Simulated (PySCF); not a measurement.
Match the calculated data to a structure.

All candidates are C5H11FO.

- UV, first state: lowest singlet excitation: 6.80 eV (182 nm, f = 0.023) [TDDFT B3LYP/def2-SVPD]
- NMR, other nuclei: isotropic shieldings of nuclei other than C and H, by class: 313 (1 O), 387 (1 F) ppm [GIAO PBE0/pcSseg-1]
- Polarisability: 69.6 au [B3LYP/def2-SVPD]
- Triplet: lowest triplet excitation (Tamm–Dancoff): 6.66 eV [TDA B3LYP/def2-SVPD]
- 13C NMR: chemical shifts (computed TMS as zero) by class: 88.9 (1 C), 72.1 (1 C), 61.6 (1 C), 42.4 (1 C), 24.1 (1 C) ppm [GIAO PBE0/pcSseg-1]
- Rotational structure: rotational constants A, B, C: 5.401, 1.239, 1.183 GHz [GFN2-xTB]

Gas-phase values; electronic properties from PySCF, density fitting. Levels stand in brackets. Geometry: GFN2-xTB, one conformer, isolated molecule. NMR classes are plain means over equivalent atoms (diastereotopic ones count apart unless rotation or inversion swaps them), as if these changed places fast.

Question: Which candidate is it?
A. `CCOCCCF`
B. `COC(C)(C)CF`
C. `COCC[C@@H](C)F`
D. `CO[C@H](C)CCF`
E. `CC[C@H](F)COC`

Answer: C. It is `COCC[C@@H](C)F`. Numbering: `[CH3:1][O:2][CH2:3][CH2:4][C@@H:5]([CH3:6])[F:7]`. Its formula, C5H11FO, gives 0 degrees of unsaturation, so no ring and no π bond. 5 carbons fall into 5 classes; from least to most shielded: sp3 C–F carbon [C5] (88.9 ppm), sp3 carbon bound to oxygen [C3] (72.1 ppm), methoxy carbon [C1] (61.6 ppm), chain CH2 carbon [C4] (42.4 ppm), methyl carbon [C6] (24.1 ppm). The other shieldings belong to: 313 ppm, ether oxygen [O2]; 387 ppm, alkyl fluorine [F7]. The optimised geometry has point group C1 and is an asymmetric top.

The others, at the same levels:
- `CCOCCCF` fails: its computed 13C shifts are 82.4 (1 C), 71.1 (1 C), 69.5 (1 C), 36.5 (1 C), 18.0 (1 C) ppm and smallest rotational constant is 1.042 GHz (against 1.183 GHz).
- `CC[C@H](F)COC` fails: its computed 13C shifts are 103.0 (1 C), 81.4 (1 C), 61.4 (1 C), 30.2 (1 C), 12.7 (1 C) ppm and rotational constant A is 5.974 GHz (against 5.401 GHz).
- `CO[C@H](C)CCF` fails: its computed 13C shifts are 82.7 (1 C), 75.5 (1 C), 58.8 (1 C), 43.9 (1 C), 19.8 (1 C) ppm, rotational constant A is 3.651 GHz (against 5.401 GHz) and smallest rotational constant is 1.321 GHz (against 1.183 GHz).
- `COC(C)(C)CF` fails: it has 4 carbon classes against 5; its computed 13C shifts are 96.3 (1 C), 77.6 (1 C), 55.1 (1 C), 23.6 (2 C) ppm, rotational constant A is 2.739 GHz (against 5.401 GHz) and smallest rotational constant is 1.867 GHz (against 1.183 GHz).

Each candidate is one conformer, not necessarily the lowest. Dipoles, sizes and rotational constants follow the conformer. The torsions of the flexible species, by atom-mapped SMILES:
- `[CH3:1][O:2][CH2:3][CH2:4][C@@H:5]([CH3:6])[F:7]`: C1–O2–C3–C4 176°, O2–C3–C4–C5 -69°, C3–C4–C5–C6 173°
- `[CH3:1][CH2:2][O:3][CH2:4][CH2:5][CH2:6][F:7]`: C1–C2–O3–C4 -179°, C2–O3–C4–C5 178°, O3–C4–C5–C6 -68°, C4–C5–C6–F7 -69°
- `[CH3:1][CH2:2][C@H:3]([F:4])[CH2:5][O:6][CH3:7]`: C1–C2–C3–F4 -61°, C2–C3–C5–O6 -155°, C3–C5–O6–C7 -73°
- `[CH3:1][O:2][C@H:3]([CH3:4])[CH2:5][CH2:6][F:7]`: C1–O2–C3–C4 -79°, O2–C3–C5–C6 -66°, C3–C5–C6–F7 -69°
- `[CH3:1][O:2][C:3]([CH3:4])([CH3:5])[CH2:6][F:7]`: C1–O2–C3–C4 -56°, O2–C3–C6–F7 -81°

Wall time of the runs with 18 atoms in the input: PBE0/pcSseg-1 NMR shielding (5 runs), 19 to 49 s each; TDDFT B3LYP/def2-SVPD (2 runs), 39 to 89 s each. They ran on one thread of Arm Neoverse N1 (where recorded). This isn't a like-for-like benchmark. Some hosts were shared, so the times are rough.
